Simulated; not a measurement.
Reaction (redistribution): `[AlH2][CH2][GaH2]` + `B[SiH2]CCl` → `ClC[SiH2][GaH2]` + `B[CH2][AlH2]`

Program: an electronic-structure code. Geometries: PBE0-D4/def2-TZVP. ΔE: electronic, gas phase. CCSD(T)/CBS adds triple-zeta CCSD(T) − MP2 to the extrapolated MP2 energy (def2 sets, frozen cores). DFT in def2-TZVPP. B3LYP here is the variant with VWN-RPA as its local correlation; programs differ in this. For Ga outer-core shells are correlated without core-valence functions, which leaves a few kJ/mol of doubt a bond. Scalar relativity is left out up to krypton. Each species was taken in one conformer, which may not be the lowest. Close contacts that the SMILES don't draw, and that count in the energies: Cl···B 2.22 Å in `B[SiH2]CCl`; Ga···Cl 2.76 Å in `ClC[SiH2][GaH2]`.

Task: Is it downhill or uphill in electronic energy at CCSD(T)/CBS, and by how much? (Estimate.)

Result: Computed: Downhill: ΔE = -17.3 kcal/mol.

Task: What do these levels give: r2SCANh-D4, PBE, r2SCAN, B3LYP, RPA@PBE/def2-TZVPP, SCS-MP2/def2-QZVPP? (Best estimate.)

Result: the program gave: r2SCANh-D4 -18.3, PBE -17.2, r2SCAN -18.1, B3LYP -18.9, RPA@PBE/def2-TZVPP -16.9, SCS-MP2/def2-QZVPP -17.2 kcal/mol.

Largest T1 diagnostic among the species: 0.012.

From BLYP to BHLYP (50 % exact exchange), in def2-TZVPP and without D4, ΔE moves by −1.0 kcal/mol. In def2-TZVPP, CCSD(T) changes the Hartree–Fock value by +4.0 kcal/mol (the triples alone add +0.6 kcal/mol) and MP2 changes it by +4.8 kcal/mol.

Wall times of runs on species here (9 to 10 atoms): PBE0-D4/def2-TZVPP single point (4 runs), 1.9 to 4.1 s each; MP2/def2-QZVPP single point (4 runs), 12 to 30 s each; CCSD(T)/def2-TZVPP single point (4 runs), 22 s to 1.9 min each; PBE0-D4/def2-TZVP vibrational analysis (4 runs), 62 s to 2.9 min each. They ran on 2 to 4 threads of various Arm Neoverse and Intel Xeon processors. The hosts were shared with other jobs. The program was a development build.
